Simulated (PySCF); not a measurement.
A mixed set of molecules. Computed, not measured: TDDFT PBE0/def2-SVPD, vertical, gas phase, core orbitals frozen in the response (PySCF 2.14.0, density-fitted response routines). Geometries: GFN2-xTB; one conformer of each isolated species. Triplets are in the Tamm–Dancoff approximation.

Question: Rank by computed LUMO energy, highest first.
A. `C#C/C=C/[C@@H]1C[C@H]1C#C`
B. `C#CC(=O)C(=C)C=C`
C. `FC(F)(C(F)(F)F)C1=NC1`
D. `FC(=C(F)[P@](O)(C#C)=O)F`
E. `C1=Cc2ccccc2C1`
F. `CC[C@@H](C)[C@@H](C)F`
G. `C#C/C(C)=C\C#CC=C`

Answer: F (0.69 eV), E (-0.69 eV), A (-0.95 eV), D (-1.36 eV), G (-1.79 eV), C (-2.00 eV), B (-2.35 eV).

```csv
SMILES,LUMO (eV),S1 (eV),first f ≥ 0.01 (nm),HOMO (eV),α (au),S1 mainly
CC[C@@H](C)[C@@H](C)F,0.69,8.34,142,-8.71,74.0,H→L (98%)
C1=Cc2ccccc2C1,-0.69,4.91,252,-6.33,99.8,H→L+1 (52%)
C#C/C=C/[C@@H]1C[C@H]1C#C,-0.95,5.20,238,-6.65,112.4,H→L (92%)
C#C[P@@](=O)(O)C(F)=C(F)F,-1.36,5.62,212,-8.09,76.3,H→L+1 (93%)
C#C/C(C)=C\C#CC=C,-1.79,4.07,304,-6.22,127.4,H→L (96%)
FC(F)(F)C(F)(F)C1=NC1,-2.00,4.79,188,-8.80,55.8,H→L (99%)
C#CC(=O)C(=C)C=C,-2.35,3.60,306,-7.29,86.2,H-1→L (85%)
```

H and L stand for HOMO and LUMO.

- `CC[C@@H](C)[C@@H](C)F`: Löwdin shares by element: HOMO carbon 47% or more, fluorine 19% (atoms not listed hold the other 35%); LUMO carbon 35% or more, hydrogen 7% or more (atoms not listed hold the other 59%).
- `C1=Cc2ccccc2C1`: Löwdin shares by element: HOMO carbon 63% or more (atoms not listed hold the other 37%); LUMO carbon 59% or more (atoms not listed hold the other 41%).
- `C#C/C=C/[C@@H]1C[C@H]1C#C`: Löwdin shares by element: HOMO carbon 67% or more (atoms not listed hold the other 33%); LUMO carbon 74% or more (atoms not listed hold the other 26%).
- `C#C[P@@](=O)(O)C(F)=C(F)F`: Löwdin shares by element: HOMO carbon 52% or more, fluorine 13% or more, oxygen 12% or more (atoms not listed hold the other 22%); LUMO carbon 49% or more, phosphorus 14% (atoms not listed hold the other 37%).
- `C#C/C(C)=C\C#CC=C`: Löwdin shares by element: HOMO carbon 58% or more (atoms not listed hold the other 42%); LUMO carbon 54% or more (atoms not listed hold the other 46%).
- `FC(F)(F)C(F)(F)C1=NC1`: Löwdin shares by element: HOMO carbon 50% or more, nitrogen 41%; LUMO carbon 43% or more, nitrogen 38%, fluorine 7% or more.
- `C#CC(=O)C(=C)C=C`: Löwdin shares by element: HOMO carbon 82% or more (atoms not listed hold the other 18%); LUMO carbon 50% or more, oxygen 22% (atoms not listed hold the other 28%).

Time and hardware: 7 timed runs behind this (TDDFT PBE0/def2-SVPD; inputs of 12 to 20 atoms) took 28 s to 3.8 min of wall time each (median 52 s), on one thread of various Arm Neoverse and Intel Xeon processors (where recorded). Some hosts were shared, so the times are rough.
